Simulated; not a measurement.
Compare A (`CO[SiH]1OC1=N`) with its isomer B (`N=C1OC([SiH3])O1`).

Gas-phase electronic energies from the program, PBE0-D4/def2-TZVP geometries. CBS: MP2 limit from def2 TZ/QZ plus the TZ coupled-cluster correction, frozen cores. DFT in def2-TZVPP. B3LYP here is the variant with VWN-RPA as its local correlation; programs differ in this. Each species was taken in one conformer, which may not be the lowest.

Task: Which is lower in electronic energy at CCSD(T)/CBS, and by how much? (Estimate.)

Result: the program gave: A, by 184.5 kJ/mol.

Task: Give E(B) − E(A) in kJ/mol with r2SCAN-D4, MP2/def2-TZVPP, CCSD(T)/def2-TZVPP, PBE-D4, ωB97M-V, B3LYP, PBE0-D4. (Best estimate.)

Result: the program gave: r2SCAN-D4 176.0, MP2/def2-TZVPP 190.6, CCSD(T)/def2-TZVPP 176.1, PBE-D4 162.5, ωB97M-V 174.0, B3LYP 179.3, PBE0-D4 160.9. None reverses the order clearly.

Largest T1 diagnostic: 0.015.

In def2-TZVPP, CCSD(T) changes the Hartree–Fock value by +12.1 kJ/mol (the triples alone add +0.8 kJ/mol) and MP2 changes it by +26.7 kJ/mol.

Wall times of runs on species here (11 atoms): PBE-D4/def2-TZVPP single point (2 runs), 2.5 to 3 s each; CCSD(T)/def2-TZVPP single point (2 runs), 3.8 to 4.6 min each. They ran on 4 threads of Arm Neoverse V1 or Arm Neoverse V2. The hosts were shared, and the program was a development build.
